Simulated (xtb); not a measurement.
Hf(OtBu)4 (C16H36HfO4), SMILES CC(C)(C)[O][Hf]([O]C(C)(C)C)([O]C(C)(C)C)[O]C(C)(C)C, multiplicity 1. All values are semi-empirical tight-binding results from xtb (GFN2-xTB unless named), good for trends rather than for accurate numbers. Geometry: GFN2-xTB. The multiplicity is an assumed one; other spin states were not compared. The values are those of a single conformer.

Optimised geometry:

Bonds (Å): Hf1–O2 1.886, Hf1–C3 2.791, Hf1–C6 2.919, Hf1–H13 2.463, Hf1–O16 1.886, Hf1–C17 2.790, Hf1–C20 2.919, Hf1–H28 2.462, Hf1–O30 1.887, Hf1–C31 2.791, Hf1–C32 2.920, Hf1–H37 2.465, Hf1–O44 1.887, Hf1–C45 2.791, Hf1–C48 2.921, Hf1–H55 2.466, O2–C3 1.397, C3–C4 1.541, C3–C5 1.540, C3–C6 1.540, C4–H7 1.088, C4–H8 1.089, C4–H9 1.091, C5–H10 1.087, C5–H11 1.087, C5–H12 1.087, C6–H13 1.093, C6–H14 1.091, C6–H15 1.089, O16–C17 1.397, C17–C18 1.540, C17–C19 1.541, C17–C20 1.540, C18–H21 1.087, C18–H22 1.087, C18–H23 1.087, C19–H24 1.089, C19–H25 1.088, C19–H26 1.091, C20–H27 1.091, C20–H28 1.093, C20–H29 1.089, O30–C31 1.397, C31–C32 1.540, C31–C33 1.540, C31–C34 1.541, C32–H35 1.089, C32–H36 1.091, C32–H37 1.093, C33–H38 1.087, C33–H39 1.087, C33–H40 1.087, C34–H41 1.091, C34–H42 1.089, C34–H43 1.088, O44–C45 1.397, C45–C46 1.541, C45–C47 1.540, C45–C48 1.540, C46–H49 1.088, C46–H50 1.089, C46–H51 1.091, C47–H52 1.087, C47–H53 1.087, C47–H54 1.087, C48–H55 1.093, C48–H56 1.091, C48–H57 1.089. Angles (°): O2–Hf1–C3 26.8, O2–Hf1–C6 55.1, O2–Hf1–H13 74.1, O2–Hf1–O16 109.1, O2–Hf1–C17 134.6, O2–Hf1–C20 163.5, O2–Hf1–H28 173.8, O2–Hf1–O30 109.1, O2–Hf1–C31 89.0, O2–Hf1–C32 82.0, O2–Hf1–H37 63.8, O2–Hf1–O44 110.1, O2–Hf1–C45 101.9, O2–Hf1–C48 75.8, O2–Hf1–H55 73.9, C3–Hf1–C6 31.2, C3–Hf1–H13 47.8, C3–Hf1–O16 89.1, C3–Hf1–C17 111.0, C3–Hf1–C20 142.2, C3–Hf1–H28 151.2, C3–Hf1–O30 134.6, C3–Hf1–C31 111.0, C3–Hf1–C32 93.8, C3–Hf1–H37 72.6, C3–Hf1–O44 101.9, C3–Hf1–C45 106.5, C3–Hf1–C48 90.0, C3–Hf1–H55 95.4, C6–Hf1–H13 21.3, C6–Hf1–O16 81.9, C6–Hf1–C17 93.7, C6–Hf1–C20 120.7, C6–Hf1–H28 121.3, C6–Hf1–O30 163.5, C6–Hf1–C31 142.2, C6–Hf1–C32 120.7, C6–Hf1–H37 99.7, C6–Hf1–O44 75.8, C6–Hf1–C45 90.0, C6–Hf1–C48 88.8, C6–Hf1–H55 104.0, H13–Hf1–O16 63.7, H13–Hf1–C17 72.5, H13–Hf1–C20 99.6, H13–Hf1–H28 103.4, H13–Hf1–O30 173.9, H13–Hf1–C31 151.2, H13–Hf1–C32 121.3, H13–Hf1–H37 103.4, H13–Hf1–O44 73.9, H13–Hf1–C45 95.4, H13–Hf1–C48 104.0, H13–Hf1–H55 122.4, O16–Hf1–C17 26.8, O16–Hf1–C20 55.1, O16–Hf1–H28 74.1, O16–Hf1–O30 110.1, O16–Hf1–C31 101.9, O16–Hf1–C32 75.7, O16–Hf1–H37 73.8, O16–Hf1–O44 109.2, O16–Hf1–C45 134.6, O16–Hf1–C48 163.5, O16–Hf1–H55 173.9, C17–Hf1–C20 31.2, C17–Hf1–H28 47.9, C17–Hf1–O30 102.0, C17–Hf1–C31 106.5, C17–Hf1–C32 89.9, C17–Hf1–H37 95.3, C17–Hf1–O44 89.0, C17–Hf1–C45 111.0, C17–Hf1–C48 142.2, C17–Hf1–H55 151.3, C20–Hf1–H28 21.3, C20–Hf1–O30 75.8, C20–Hf1–C31 90.0, C20–Hf1–C32 88.7, C20–Hf1–H37 104.0, C20–Hf1–O44 81.9, C20–Hf1–C45 93.7, C20–Hf1–C48 120.7, C20–Hf1–H55 121.4, H28–Hf1–O30 73.9, H28–Hf1–C31 95.5, H28–Hf1–C32 104.0, H28–Hf1–H37 122.3, H28–Hf1–O44 63.7, H28–Hf1–C45 72.5, H28–Hf1–C48 99.7, H28–Hf1–H55 103.4, O30–Hf1–C31 26.8, O30–Hf1–C32 55.0, O30–Hf1–H37 74.1, O30–Hf1–O44 109.2, O30–Hf1–C45 89.0, O30–Hf1–C48 81.9, O30–Hf1–H55 63.7, C31–Hf1–C32 31.2, C31–Hf1–H37 47.8, C31–Hf1–O44 134.6, C31–Hf1–C45 111.0, C31–Hf1–C48 93.8, C31–Hf1–H55 72.6, C32–Hf1–H37 21.3, C32–Hf1–O44 163.5, C32–Hf1–C45 142.2, C32–Hf1–C48 120.8, C32–Hf1–H55 99.7, H37–Hf1–O44 174.0, H37–Hf1–C45 151.3, H37–Hf1–C48 121.5, H37–Hf1–H55 103.5, O44–Hf1–C45 26.8, O44–Hf1–C48 55.0, O44–Hf1–H55 74.1, C45–Hf1–C48 31.2, C45–Hf1–H55 47.8, C48–Hf1–H55 21.4, Hf1–O2–C3 115.6, Hf1–C3–O2 37.6, Hf1–C3–C4 101.4, Hf1–C3–C5 142.0, Hf1–C3–C6 79.0, O2–C3–C4 110.0, O2–C3–C5 108.9, O2–C3–C6 109.7, C4–C3–C5 109.6, C4–C3–C6 108.7, C5–C3–C6 109.9, C3–C4–H7 110.6, C3–C4–H8 109.9, C3–C4–H9 109.0, H7–C4–H8 108.7, H7–C4–H9 109.3, H8–C4–H9 109.3, C3–C5–H10 109.5, C3–C5–H11 110.7, C3–C5–H12 109.9, H10–C5–H11 109.2, H10–C5–H12 108.3, H11–C5–H12 109.2, Hf1–C6–C3 69.8, Hf1–C6–H13 55.1, Hf1–C6–H14 86.7, Hf1–C6–H15 161.9, C3–C6–H13 108.4, C3–C6–H14 109.9, C3–C6–H15 111.0, H13–C6–H14 108.8, H13–C6–H15 109.8, H14–C6–H15 109.1, Hf1–H13–C6 103.6, Hf1–O16–C17 115.6, Hf1–C17–O16 37.6, Hf1–C17–C18 142.1, Hf1–C17–C19 101.4, Hf1–C17–C20 79.0, O16–C17–C18 108.9, O16–C17–C19 110.0, O16–C17–C20 109.7, C18–C17–C19 109.6, C18–C17–C20 109.9, C19–C17–C20 108.8, C17–C18–H21 110.7, C17–C18–H22 109.6, C17–C18–H23 109.9, H21–C18–H22 109.2, H21–C18–H23 109.2, H22–C18–H23 108.3, C17–C19–H24 109.9, C17–C19–H25 110.6, C17–C19–H26 109.0, H24–C19–H25 108.7, H24–C19–H26 109.3, H25–C19–H26 109.3, Hf1–C20–C17 69.8, Hf1–C20–H27 86.8, Hf1–C20–H28 55.0, Hf1–C20–H29 161.9, C17–C20–H27 109.9, C17–C20–H28 108.4, C17–C20–H29 111.0, H27–C20–H28 108.8, H27–C20–H29 109.1, H28–C20–H29 109.8, Hf1–H28–C20 103.6, Hf1–O30–C31 115.6, Hf1–C31–O30 37.6, Hf1–C31–C32 79.1, Hf1–C31–C33 142.1, Hf1–C31–C34 101.3, O30–C31–C32 109.7, O30–C31–C33 108.9, O30–C31–C34 110.0, C32–C31–C33 109.9, C32–C31–C34 108.7, C33–C31–C34 109.6, Hf1–C32–C31 69.8, Hf1–C32–H35 162.0, Hf1–C32–H36 86.7, Hf1–C32–H37 55.2, C31–C32–H35 111.0, C31–C32–H36 109.9, C31–C32–H37 108.4, H35–C32–H36 109.1, H35–C32–H37 109.8, H36–C32–H37 108.8, C31–C33–H38 109.9, C31–C33–H39 110.7, C31–C33–H40 109.5, H38–C33–H39 109.2, H38–C33–H40 108.3, H39–C33–H40 109.2, C31–C34–H41 109.0, C31–C34–H42 109.9, C31–C34–H43 110.6, H41–C34–H42 109.3, H41–C34–H43 109.3, H42–C34–H43 108.7, Hf1–H37–C32 103.5, Hf1–O44–C45 115.6, Hf1–C45–O44 37.6, Hf1–C45–C46 101.3, Hf1–C45–C47 142.1, Hf1–C45–C48 79.1, O44–C45–C46 110.0, O44–C45–C47 108.9, O44–C45–C48 109.7, C46–C45–C47 109.6, C46–C45–C48 108.7, C47–C45–C48 109.9, C45–C46–H49 110.6, C45–C46–H50 109.9, C45–C46–H51 109.0, H49–C46–H50 108.7, H49–C46–H51 109.3, H50–C46–H51 109.3, C45–C47–H52 109.5, C45–C47–H53 110.7, C45–C47–H54 109.9, H52–C47–H53 109.2, H52–C47–H54 108.3, H53–C47–H54 109.2, Hf1–C48–C45 69.8, Hf1–C48–H55 55.2, Hf1–C48–H56 86.6, Hf1–C48–H57 162.1, C45–C48–H55 108.4, C45–C48–H56 109.9, C45–C48–H57 111.0, H55–C48–H56 108.8, H55–C48–H57 109.8, H56–C48–H57 109.1, Hf1–H55–C48 103.4.
Charge 0, spin multiplicity 1.

For metal compounds this method's bond lengths and energies can be far off.

```yaml
point_group_as_xtb_finds_it: S4
orbital_gap: 4.13 eV
zero_point_energy: 308.5 kcal/mol
G − E(el) at 298.15 K (modified RRHO): 272.6 kcal/mol
```

Computed atomic charges and the Wiberg bond orders between heavy atoms:
charges (e) Hf1 1.07, O2 -0.55, C3 0.17, C4 -0.13, C5 -0.11, C6 -0.14, H7 0.04, H8 0.05, H9 0.08, H10 0.05, H11 0.03, H12 0.04, H13 0.10, H14 0.07, H15 0.05, O16 -0.55, C17 0.17, C18 -0.11, C19 -0.13, C20 -0.14, H21 0.03, H22 0.05, H23 0.04, H24 0.05, H25 0.04, H26 0.08, H27 0.07, H28 0.10, H29 0.05, O30 -0.55, C31 0.17, C32 -0.14, C33 -0.11, C34 -0.13, H35 0.05, H36 0.07, H37 0.10, H38 0.04, H39 0.03, H40 0.05, H41 0.08, H42 0.05, H43 0.04, O44 -0.55, C45 0.17, C46 -0.13, C47 -0.11, C48 -0.14, H49 0.04, H50 0.05, H51 0.08, H52 0.05, H53 0.03, H54 0.04, H55 0.10, H56 0.07, H57 0.05. Bond orders Hf1–O2 0.70, O2–C3 0.99, C3–C4 0.97, C3–C5 0.98, C3–C6 0.96, Hf1–O16 0.70, O16–C17 0.99, C17–C18 0.98, C17–C19 0.97, C17–C20 0.96, Hf1–O30 0.70, O30–C31 0.99, C31–C32 0.96, C31–C33 0.98, C31–C34 0.97, Hf1–O44 0.70, O44–C45 0.99, C45–C46 0.97, C45–C47 0.98, C45–C48 0.96.
